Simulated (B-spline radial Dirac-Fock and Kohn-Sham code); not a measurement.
**Cf⁸⁵⁺: scattering cross sections and density moments**

System: californium as Cf⁸⁵⁺ in the configuration [Ne] 3s2 3p1.

Input file task.json (cfg lists n, l and occupation; rrms is the nuclear radius in fm):

```json
{"items": [{
  "Z": 98,
  "q": 85,
  "cfg": [[1, 0, 2], [2, 0, 2], [2, 1, 6], [3, 0, 2], [3, 1, 1]],
  "A": 251,
  "rrms": 5.8435,
  "do": ["scatter"],
  "s": [0.0, 0.05, 0.1, 0.15, 0.2, 0.25, 0.3, 0.35, 0.4, 0.45, 0.5, 0.6, 0.7, 0.8, 0.9, 1.0, 1.1, 1.2, 1.4, 1.6, 1.8, 2.0, 2.5, 3.0, 3.5, 4.0, 5.0, 6.0],
  "pz": [0, 0.1, 0.2, 0.3, 0.4, 0.5, 0.6, 0.8, 1.0, 1.2, 1.4, 1.6, 1.8, 2.0, 2.5, 3.0, 4.0, 5.0, 7.0, 10.0, 15.0, 20.0, 30.0, 40.0, 60.0, 100.0],
  "hv_scatter": [2000, 5000, 8047.8, 17479.3, 100000, 200000, 500000, 1000000]
}]}
```

Launch: `python xray_run.py task.json out`

Model: Dirac-Fock densities. Program: a radial B-spline solver.

| Property | Result |
| --- | --- |
| Sum of ⟨r⟩ | 0.7879 bohr |
| Sum of ⟨r²⟩ | 0.07815 bohr² |
| Sum of ⟨1/r⟩ | 557.64 per bohr |
| Langevin diamagnetic susceptibility | -0.0619 × 10⁻⁶ cm³/mol |
| Lamb shielding (α²/3)Σ⟨1/r⟩ | 9898 ppm |

Coherent scattering is the Thomson cross section weighted by f₀², without anomalous dispersion; incoherent scattering is Klein-Nishina weighted by S. The Lamb formula is the non-relativistic shielding expression. Electron correlation is left out. A dash stands where the photon energy is too low for the impulse approximation behind that column.

```tsv
hν (keV)	coherent (b)	incoherent (b)	incoherent per electron (b)
2	112.3	–	–
5	111.6	–	–
8.0478	110.4	–	–
17.4793	103.4	–	–
100	35.36	2.877	0.221
200	13.52	3.510	0.270
500	3.061	3.225	0.248
1000	0.8707	2.567	0.197
```

Incoherent scattering overtakes coherent scattering between 200 and 500 keV.

Values without a named source are computed, but for edge energies of neutral atoms, which are taken from tables.
